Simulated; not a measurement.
Results of a calculation; reference values are marked as such.
Ionisation ladder of protactinium, from Pa to Pa21+. Each ion is in the ground configuration listed by NIST, and IE = E(next ion) - E(this ion). Level of theory: non-relativistic Kohn-Sham, LDA (Slater exchange, Perdew-Wang correlation), spin-unpolarised, spherical densities, point nucleus; relativity is left out, which matters for an element this heavy (a radial shooting solver on a logarithmic mesh with Libxc functionals).

species       configuration  E (hartree)  IE, Delta-SCF (eV)  IE, NIST (eV)       kind  error (eV)
Pa         [Rn] 5f2 6d1 7s2  -25001.2543               7.132            5.9  semi-emp.      +1.242
Pa+            [Rn] 5f2 7s2  -25000.9922               8.993           11.9  semi-emp.      -2.907
Pa2+           [Rn] 5f2 6d1  -25000.6617              19.044           18.6  semi-emp.      +0.444
Pa3+               [Rn] 5f2  -24999.9618              37.502           30.9  semi-emp.      +6.602
Pa4+               [Rn] 5f1  -24998.5837              52.871           44.3     theory      +8.571
Pa5+                   [Rn]  -24996.6407              74.848             72     theory      +2.848
Pa6+               [Hg] 6p5  -24993.8901              87.509             85     theory      +2.409
Pa7+               [Hg] 6p4  -24990.6742              100.52             99     theory        +1.6
Pa8+               [Hg] 6p3  -24986.9801              113.85            111     theory        +2.9
Pa9+               [Hg] 6p2  -24982.7961              127.46            137     theory        -9.5
Pa10+              [Hg] 6p1  -24978.1121              141.29            153     theory       -11.7
Pa11+                  [Hg]  -24972.9198              173.33            187     theory       -13.7
Pa12+    [Xe] 4f14 5d10 6s1  -24966.5501              188.27            203     theory       -14.7
Pa13+        [Xe] 4f14 5d10  -24959.6313              298.85            292     theory        +6.8
Pa14+         [Xe] 4f14 5d9  -24948.6488              324.41            316     theory        +8.4
Pa15+         [Xe] 4f14 5d8  -24936.7268              350.44            342     theory        +8.4
Pa16+         [Xe] 4f14 5d7  -24923.8484              376.92            369     theory        +7.9
Pa17+         [Xe] 4f14 5d6  -24909.9968              403.84            395     theory        +8.8
Pa18+         [Xe] 4f14 5d5  -24895.1561              431.18            423     theory        +8.2
Pa19+         [Xe] 4f14 5d4  -24879.3107              458.93            460     theory        -1.1
Pa20+         [Xe] 4f14 5d3  -24862.4455              487.07            488     theory        -0.9
Pa21+         [Xe] 4f14 5d2  -24844.5458              515.61            518     theory        -2.4

Reference values: NIST Atomic Spectra Database (exp. = measured, semi-emp. = semi-empirical, theory = theoretical value adopted there). Errors are taken from the NIST values before rounding. The ionisation energy per charge of the ion left behind rises most, in proportion, at Pa3+ ([Rn] 5f2), from 6.348 to 9.375 eV. Against the entries that are not theoretical the mean signed error is +5.1 % and the largest -24.4 %. Relativity is left out here, which matters for elements this heavy. Spin polarisation and multiplet splitting are left out, so open shells lie too high by an amount that depends on their filling.

Beside tabulated values, note that spin-unpolarised runs miss the spin-polarisation part of the exchange energy of open shells.

Time and hardware: 23 timed runs behind this took 0.1 to 2.8 s of wall time each (median 0.12 s), on one thread (processor not recorded).
